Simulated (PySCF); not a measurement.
Structure elucidation problem

Molecular formula: C₅H₁₁NO. Simulated spectra:

¹H NMR (500 MHz, computed): δ 3.51 (m, 4H), 2.10 (s, 3H), 1.93 (m, 4H).

¹³C{¹H} NMR (computed): δ 68.0, 55.2, 46.8.

In vacuum, rapidly exchanging positions averaged, non-relativistic, a single conformation. Couplings computed with B3LYP/pcJ-1 (spin–dipole term only in couplings to heteroatoms); geometry from PBE0-D3(BJ)/def2-SVP; shielding tensors at PBE0/pcSseg-1 (GIAO); PySCF.

Referencing at the same level of theory: ¹H and ¹³C vs TMS.

Q: Which candidate is it?
A. CC(C)(C)C(N)=O
B. CN1CCOCC1
C. CC(=O)NC(C)C
D. CC(C)(C)NC=O

A: B. 

1. Rings plus π bonds: 1 (1 ring in the answer).
2. 3 carbon signals for 5 carbons: some carbons are equivalent by symmetry or fast rotation.
3. Carbon types of the structure: 4 × CH2, 1 × CH3, which accounts for all hydrogens.
4. δC 68.0: sp3 CH2 bonded to O; the inductive effect lowers its shielding.
5. δC 55.2: sp3 CH2 bonded to N; deshielded by the electronegative neighbour.
6. δC 46.8: methyl carbon bonded to N; the inductive effect lowers its shielding.
7. δH 3.51: hydrogen on an sp3 CH2 bonded to O; its carbon carries O, which withdraws density.
8. δH 2.10: hydrogen on a methyl carbon bonded to N.

The others: CC(C)(C)C(N)=O would give 1 signal for carbon-bound and other non-exchanging H, not 3; CC(C)(C)NC=O would give 2 signals for carbon-bound and other non-exchanging H, not 3; CC(=O)NC(C)C would give 4 carbon signals, not 3.

Multiplet labels drop couplings under 1 Hz and merge nearly equal ones. Couplings among chemically equivalent protons are left out too, so labels in AA′BB′ or AA′XX′ sets are apparent multiplicities. Unscaled 3J(H,H) at this level run about 10 % above measured values. Shifts are as computed. Against solution values, carbons near 30 ppm lie about +2 ppm off and those near 130 ppm about +5 ppm. Of 1211 compounds with measured shifts, 218 miss one by over three times the rms of a fit or turn the order of signals round; such compounds aren't used in these exercises.

Wall times with 18 atoms in the input: PBE0/pcSseg-1 NMR shielding (4 runs), 17 to 27 s each; B3LYP/pcJ-1 indirect spin-spin coupling, 70 s. They ran on one thread of Arm Neoverse V2 (where recorded). This isn't a like-for-like benchmark. Some hosts were shared with other jobs.
